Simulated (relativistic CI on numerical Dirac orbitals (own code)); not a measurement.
## Ts69+: q coefficients and field-shift factors

Calculated at this level of theory: Dirac-Coulomb-Breit CI, KLI orbitals optimised for each configuration, derivatives by finite differences, unscaled Slater integrals, QED left out (own radial code, finite nucleus).

Configurations in the expansion (outside the closed core [Ar] 3d10): 4s2 4p6 4d10 4f2, 4s2 4p6 4d9 4f3, 4s2 4p6 4d10 4f 5s, 4s2 4p5 4d10 4f3, 4s2 4p6 4d10 5s2, 4s2 4p6 4d10 4f 5p, 4s2 4p6 4d9 4f2 5s, 4s 4p6 4d10 4f3. Levels of other configurations are missing.

With x = (α/α₀)² − 1 an excitation energy changes as ω = ω₀ + qx; K = 2q/ω₀ is the relative enhancement. Terms are leading LS components, so labels can repeat. The field-shift factor is F = δν/δ⟨r²⟩ for the transition from the lowest level.

Lowest level 4s2 4p6 4d10 4f2 3H_4.

```csv
Level,ω₀ (cm⁻¹),q (cm⁻¹),F (GHz/fm²)
4s2 4p6 4d10 4f2 3F_2,59580,7104,7.34
4s2 4p6 4d10 4f2 3P_0,214401,16690,28.4
4s2 4p6 4d10 4f2 3H_5,458074,428800,235
4s2 4p6 4d10 4f2 1G_4,486234,429300,237
4s2 4p6 4d10 4f2 3F_3,492111,432900,239
4s2 4p6 4d10 4f2 1I_6,560462,429400,247
4s2 4p6 4d10 4f2 3P_2,564101,431700,246
4s2 4p6 4d10 4f2 3P_1,608533,438300,252
4s2 4p6 4d10 4f2 3H_6,948272,850900,470
4s2 4p6 4d10 4f2 3F_4,959985,861100,475
4s2 4p6 4d10 4f2 1D_2,1043193,862200,483
4s2 4p6 4d10 4f2 1S_0,1194514,858700,497
4s2 4p6 4d9 4f3 3G°_4,3385817,29460,913
```

At this charge energies of transitions that change n are usually good to better than 1 %, and those within a shell (Δn = 0) to a few per cent.

Task: Which transition from the lowest level has the largest |K|?

Result: 4s2 4p6 4d10 4f2 3H_5 at 458074 cm⁻¹, K = 1.87.
